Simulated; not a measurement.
Values are calculated unless marked as measured or tabulated.
All-electron atom: the protactinium ion Pa14+ in [Xe] 4f14 5d9. Level of theory: scalar-relativistic Kohn-Sham, r2SCAN, spin-polarised, spherical densities, finite nucleus; open shells are filled with parallel spins first (spin-orbit coupling, left out, can overturn this in heavy ions); meta-GGA in the generalised Kohn-Sham scheme; Fermi nuclear charge, rms radius 5.6995 fm (a radial shooting solver on a logarithmic mesh with Libxc functionals).

Radial electron density D(r) = 4 pi r^2 rho(r):

```
   r/bohr * D(r) (the largest magnitude, 178, reaches the edge; | marks zero)
0.0008291 |    *
0.0009424 |     *
  0.00108 |      *
 0.001237 |       *
 0.001417 |         *
 0.001624 |           *
  0.00186 |             *
 0.002131 |               *
 0.002442 |                  *
 0.002775 |                    *
 0.003179 |                       *
 0.003642 |                          *
 0.004173 |                             *
 0.004781 |                                *
 0.005477 |                                   *
 0.006275 |                                     *
  0.00719 |                                       *
 0.008171 |                                       *
 0.009362 |                                       *
  0.01073 |                                       *
  0.01229 |                                     *
  0.01408 |                                    *
  0.01613 |                                   *
  0.01848 |                                   *
  0.02117 |                                    *
  0.02406 |                                       *
  0.02757 |                                           *
  0.03158 |                                                *
  0.03618 |                                                    *
  0.04146 |                                                      *
   0.0475 |                                                     *
  0.05441 |                                                  *
  0.06234 |                                              *
  0.07085 |                                           *
  0.08118 |                                           *
    0.093 |                                              *
   0.1066 |                                                  *
   0.1221 |                                                    *
   0.1399 |                                                 *
   0.1602 |                                         *
   0.1836 |                                  *
   0.2086 |                               *
    0.239 |                                *
   0.2739 |                                    *
   0.3138 |                                    *
   0.3595 |                                *
   0.4118 |                        *
   0.4718 |                *
   0.5406 |            *
   0.6144 |           *
   0.7039 |          *
   0.8064 |        *
   0.9239 |      *
    1.059 |   *
    1.213 | *
    1.389 |*
    1.592 *
    1.809 *
    2.073 *
    2.375 *
    2.721 *
```

D(r) has 4 maxima, at r = 0.00878, 0.0431, 0.120, 0.299 bohr, and minima at 0.0176, 0.0761, 0.212 bohr, inside which lie 1.85, 10.88, 30.04 electrons.

The run behind this took 0.25 s on one thread (processor not recorded).
